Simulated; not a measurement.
S4+, 12 electrons, occupied as [Ne] 3s2 (the NIST ground configuration). Method: non-relativistic Kohn-Sham, PBE, spin-unpolarised, spherical densities, point nucleus; computed with a radial shooting solver on a logarithmic mesh with Libxc functionals.

X-ray form factor f0, the Fourier transform of the density (f0(0) = 12):

sin(theta)/lambda (1/angstrom)  f0 (electrons)
0.05                                    11.874
0.1                                     11.518
0.15                                    10.991
0.2                                     10.369
0.25                                     9.720
0.3                                      9.093
0.4                                      7.983
0.5                                      7.049
0.6                                      6.215
0.8                                      4.722
1                                        3.520
1.25                                     2.504
1.5                                      1.919
2                                        1.404

Timing: the run behind this needed 0.05 s (wall time) on one thread (processor not recorded).
